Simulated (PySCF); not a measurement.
A homologous series of growing length: n-germane amino/formyl. Isolated molecules, 0 K electronic values unless said otherwise. One relaxed conformer stands for each flexible species; it need not be the lowest. Strings in code marks are SMILES.

Calculation: PBE0-D4/def2-TZVP // PBE0-D4/def2-SVP in PySCF. Delta-SCF ions had no search for a lower state. 

```tsv
n	species	vertical ionisation energy (Delta-SCF) (eV)
2	`[CH](=O)[GeH2][GeH2][NH2]`	8.82
3	`[CH]([GeH2][GeH2][GeH2][NH2])=O`	8.59
4	`[NH2][GeH2][GeH2][GeH2][GeH2][CH]=O`	8.13
5	`O=[CH][GeH2][GeH2][GeH2][GeH2][GeH2][NH2]`	8.00
6	`[NH2][GeH2][GeH2][GeH2][GeH2][GeH2][GeH2][CH]=O`	7.89
```

Question: Fit the vertical ionisation energy (Delta-SCF) to a + b/n by least squares and give the limit of the infinite chain.

Answer: a = 7.44 eV and b = 2.91 eV, with a largest residual of 0.18 eV. The limit a is a rough one, since such series level off at large n.
